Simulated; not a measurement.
Species: Lr I. Configuration: [Hg] 5f14 6p5.5 7s2 7p1.5 (fractional occupations, a model configuration).

Method: Dirac Kohn-Sham, LDA (Slater exchange, Perdew-Zunger correlation), spin-unpolarised, spherical densities, point nucleus; open shells fill j = l - 1/2 first; computed with a radial shooting solver on a logarithmic mesh with Libxc functionals.

Energy parts (Ry):
total: -75533.2698
kinetic: 100411.8426
electron-nucleus: -202426.9836
Hartree: 27635.2813
exchange-correlation: -1153.4101

Orbitals (lengths in bohr, moments of r in powers of bohr; <r^-3> diverges for s and p1/2; r(max) is where P^2 peaks):
| orbital | occ. | eigenvalue (Ry) | r(max) | <r^-3> |
|---|---|---|---|---|
| 1s1/2 | 2 | -11299.78 | 0.006456 | - |
| 2s1/2 | 2 | -2207.705 | 0.04034 | - |
| 2p1/2 | 2 | -2134.939 | 0.02770 | - |
| 2p3/2 | 4 | -1632.276 | 0.03821 | 53660 |
| 3s1/2 | 2 | -576.5506 | 0.1149 | - |
| 3p1/2 | 2 | -543.7804 | 0.1056 | - |
| 3p3/2 | 4 | -424.5589 | 0.1262 | 14000 |
| 3d3/2 | 4 | -375.6398 | 0.09606 | 2522 |
| 3d5/2 | 6 | -353.3443 | 0.1013 | 1800 |
| 4s1/2 | 2 | -156.2606 | 0.2546 | - |
| 4p1/2 | 2 | -141.0963 | 0.2498 | - |
| 4p3/2 | 4 | -108.2845 | 0.2885 | 3928 |
| 4d3/2 | 4 | -85.14921 | 0.2747 | 680.9 |
| 4d5/2 | 6 | -79.44923 | 0.2852 | 470.4 |
| 4f5/2 | 6 | -48.93308 | 0.2363 | 123.8 |
| 4f7/2 | 8 | -47.32160 | 0.2407 | 113.9 |
| 5s1/2 | 2 | -36.84502 | 0.5144 | - |
| 5p1/2 | 2 | -30.49252 | 0.5237 | - |
| 5p3/2 | 4 | -21.72103 | 0.5998 | 1041 |
| 5d3/2 | 4 | -12.64126 | 0.6307 | 156.4 |
| 5d5/2 | 6 | -11.36277 | 0.6542 | 105.5 |
| 5f5/2 | 6 | -1.28651 | 0.7565 | 15.92 |
| 5f7/2 | 8 | -1.08989 | 0.7731 | 14.11 |
| 6s1/2 | 2 | -5.53191 | 1.071 | - |
| 6p1/2 | 2 | -3.59661 | 1.154 | - |
| 6p3/2 | 3.5 | -2.21024 | 1.375 | 150.7 |
| 6d3/2 | 0 | -0.32745 | 1.891 | 9.002 |
| 6d5/2 | 0 | -0.25875 | 2.028 | 5.390 |
| 7s1/2 | 2 | -0.52422 | 2.751 | - |
| 7p1/2 | 1.5 | -0.21959 | 3.451 | - |
| 7p3/2 | 0 | -0.12619 | 4.331 | 9.916 |

The highest occupied level is 7p1/2 at -2.988 eV. The configuration is held as typed, so some empty levels lie below it. The density falls to 0.001 e/bohr^3 at r = 5.29 bohr. Summed over all electrons, <r^2> = 99.12 bohr^2, which gives a Langevin (diamagnetic) susceptibility term of -78.5 x 10^-6 cm^3/mol.

Cost: the run behind this took 0.34 s on one thread (processor not recorded).
